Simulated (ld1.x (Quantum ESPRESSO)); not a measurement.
**Logarithmic derivatives: thorium, PAW**

ld1.x (Quantum ESPRESSO) 7.5 input, shortened:

```
&input
   title='Th', zed=90., rel=2, dft='PZ', iswitch=3,
   config='[Rn] 5f0 6d3 7s1 7p0', rel_dist='average'
 /
 &inputp
   pseudotype=3, lpaw=.true., tm=.true., lloc=-2, rcloc=3.60,
   nlcc=.true., new_core_ps=.true., rcore=1.40,
   which_augfun='BESSEL', rmatch_augfun=0.75
 /
8
6S  1  0   2.00   0.00  1.95  2.15  0.0
7S  2  0   1.00   0.00  1.95  2.15  0.0
6P  2  1   6.00   0.00  3.15  3.75  0.0
7P  3  1   0.00   0.00  3.15  3.75  0.0
6D  3  2   3.00   0.00  3.00  3.60  0.0
6D  3  2   0.00   0.40  3.00  3.60  0.0
5F  4  3   0.00   0.00  0.95  1.35  0.0
5F  4  3   0.00   1.40  0.95  1.35  0.0
 &test
   configts(1)='5f0 6s2 6p6 6d3 7s1 7p0'
 /
```

Open shells are filled in proportion to 2j + 1 (rel_dist='average').

The phase is arctan(r·u′/u) with u = r·R(r), unwrapped; energies in Ry, scanned from -5 to 5 Ry. A pole is an energy at which the radial function vanishes at the test radius. The pseudo phase is shifted by a multiple of π to meet the all-electron one at the reference energy, and phase errors are pseudo minus all-electron; the curves can meet again beyond the range given. Levels narrower than the energy grid can be missing from the lists of poles.

```csv
channel,radius (bohr),reference energy (Ry),"poles, all-electron","poles, pseudo",unbroken range about the reference energy with phases within 0.05 rad,phase error 1 Ry above the reference energy (rad)
s,4.03,-0.31,"-3.29, 0.57, 4.65","-3.29, 0.57, 4.38",below 2.1,-0.000
p1/2,4.03,-0.12,"-2.07, 1.22","-2.07, 1.34",below 2.0,+0.015
p3/2,4.03,-0.08,"-1.47, 1.66","-1.47, 1.59",below 2.6,-0.007
d3/2,4.03,-0.22,"0.08, 3.07","0.08, 3.03",below 4.5,-0.000
d5/2,4.03,-0.18,"0.16, 3.20","0.16, 3.19",the whole range,-0.000
f5/2,4.03,-0.24,"-0.21, 2.03","-0.21, 2.04",below 3.2,+0.005
f7/2,4.03,-0.19,"-0.16, 2.07","-0.16, 2.07",below 3.2,+0.005
```

The ghost test of this file was not conclusive.

Phases in the d5/2 channel:

| E (Ry) | all-electron | pseudo |
| --- | --- | --- |
| -5.00 | 1.458 | 1.458 |
| -4.74 | 1.455 | 1.455 |
| -4.48 | 1.451 | 1.451 |
| -4.22 | 1.448 | 1.448 |
| -3.96 | 1.443 | 1.443 |
| -3.70 | 1.439 | 1.439 |
| -3.44 | 1.433 | 1.433 |
| -3.18 | 1.428 | 1.428 |
| -2.92 | 1.421 | 1.421 |
| -2.66 | 1.413 | 1.413 |
| -2.40 | 1.404 | 1.404 |
| -2.14 | 1.393 | 1.393 |
| -1.88 | 1.379 | 1.379 |
| -1.62 | 1.361 | 1.361 |
| -1.36 | 1.337 | 1.337 |
| -1.10 | 1.300 | 1.300 |
| -0.84 | 1.238 | 1.238 |
| -0.58 | 1.091 | 1.091 |
| -0.32 | 0.312 | 0.312 |
| -0.06 | -1.327 | -1.327 |
| 0.20 | -1.595 | -1.595 |
| 0.46 | -1.710 | -1.710 |
| 0.72 | -1.810 | -1.810 |
| 0.98 | -1.958 | -1.958 |
| 1.24 | -2.305 | -2.305 |
| 1.50 | -3.377 | -3.377 |
| 1.76 | -4.199 | -4.199 |
| 2.02 | -4.449 | -4.449 |
| 2.28 | -4.558 | -4.558 |
| 2.54 | -4.621 | -4.621 |
| 2.80 | -4.664 | -4.664 |
| 3.06 | -4.697 | -4.697 |
| 3.32 | -4.725 | -4.726 |
| 3.58 | -4.752 | -4.752 |
| 3.84 | -4.779 | -4.780 |
| 4.10 | -4.809 | -4.811 |
| 4.36 | -4.849 | -4.852 |
| 4.62 | -4.906 | -4.913 |
| 4.88 | -5.010 | -5.026 |

The calculation behind this took 3.2 s (wall time) on one thread (processor not recorded).
